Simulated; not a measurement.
Calculated with an electronic-structure code (gas phase, PBE0-D4/def2-TZVP geometries, no zero-point term in ΔE). CCSD(T)/CBS adds triple-zeta CCSD(T) − MP2 to the extrapolated MP2 energy (def2 sets, frozen cores). This one scheme is used for every species. Functionals use def2-TZVPP. Each species was taken in one conformer, which may not be the lowest.

Consider the substitution at a C–O bond: `C=CC(=O)OCCCC` + HCl → `CCCCCl` + `C=CC(=O)O`.

`C=CC(=O)OCCCC`:

Cartesian coordinates in Å:
```
C -2.019 -3.092 1.558
C -1.033 -2.512 0.888
C -1.286 -1.300 0.077
O -2.353 -0.758 -0.052
O -0.154 -0.883 -0.506
C -0.248 0.300 -1.310
C -0.143 1.559 -0.476
C 1.116 1.654 0.377
C 2.409 1.661 -0.422
H -1.852 -3.980 2.156
H -3.021 -2.681 1.515
H -0.018 -2.890 0.903
H 0.577 0.215 -2.017
H -1.192 0.281 -1.857
H -0.185 2.408 -1.170
H -1.031 1.631 0.158
H 1.054 2.568 0.976
H 1.131 0.825 1.091
H 2.413 2.466 -1.163
H 2.563 0.719 -0.955
H 3.273 1.807 0.230
```

HCl:

```xyz
2

Cl   -0.167    0.042   -0.616
H     0.167   -0.042    0.616
```

`CCCCCl`:

Cartesian coordinates in Å:
```
C -0.451 -0.857 1.704
C 0.403 -0.320 0.569
C -0.422 0.369 -0.503
C 0.388 0.934 -1.646
Cl 1.197 -0.346 -2.601
H -1.012 -0.056 2.194
H -1.175 -1.590 1.338
H 0.160 -1.348 2.465
H 0.973 -1.136 0.114
H 1.142 0.388 0.963
H -1.172 -0.321 -0.902
H -0.975 1.207 -0.058
H 1.180 1.594 -1.289
H -0.238 1.483 -2.349
```

`C=CC(=O)O`:

Z-matrix (Å, degrees):
```
C
C 1 1.327
H 1 1.084 2 121.1
H 1 1.083 2 121.2 3 -180.0
C 2 1.474 1 124.1 3 180.0
H 2 1.083 1 122.2 3 -0.0
O 5 1.345 2 113.8 1 0.0
O 5 1.204 2 123.7 1 -180.0
H 7 0.967 5 106.1 2 -180.0
```

CCSD(T)/CBS gives -14.6 kJ/mol.

Question: Another level gave -12.7 kJ/mol. Which?
A. LC-ωPBE/def2-TZVPP
B. RPA@PBE/def2-TZVPP
C. B97M-V/def2-TZVPP
D. PBE0/def2-TZVPP

Answer: C. B97M-V -12.7, LC-ωPBE -17.1, RPA@PBE/def2-TZVPP -6.4, PBE0 -22.0 kJ/mol.

Largest T1 diagnostic among the species: 0.015.

At CCSD(T), def2-SVP lies +16.4 kJ/mol from the extrapolated value and def2-TZVPP +5.1 kJ/mol. Leaving LDA and LC-ωPBE aside and taking each functional with its dispersion term where it has one, the values, not all of them listed here, spread over 7.6 kJ/mol, from HSE06-D4 to CAM-B3LYP-D4. LDA lies +12.0 kJ/mol from PBE without D4.

CCSD(T)/CBS has its own doubt, a few kJ/mol and more with outer-core shells, so smaller differences from it don't rank the levels.

Wall times of runs on species here (2 to 21 atoms): PBE0-D4/def2-TZVPP single point (4 runs), 0.2 to 4.8 s each on 2 to 5 threads, plus one NVIDIA H100 GPU for one of the runs; CCSD(T)/def2-SVP single point (4 runs), 0.1 to 3.7 s each on 2 to 5 threads, plus one NVIDIA H100 GPU for one of the runs; B97M-V/def2-TZVPP single point (4 runs), 0.7 to 7 s each on 2 to 5 threads, plus one NVIDIA H100 GPU for one of the runs; PBE0-D4/def2-TZVP vibrational analysis (3 runs), 1.5 s to 2 min each on 2 to 4 threads. They ran on various AMD EPYC and Intel Xeon processors (where recorded). Some hosts and some GPUs were shared, and the program was a development build.
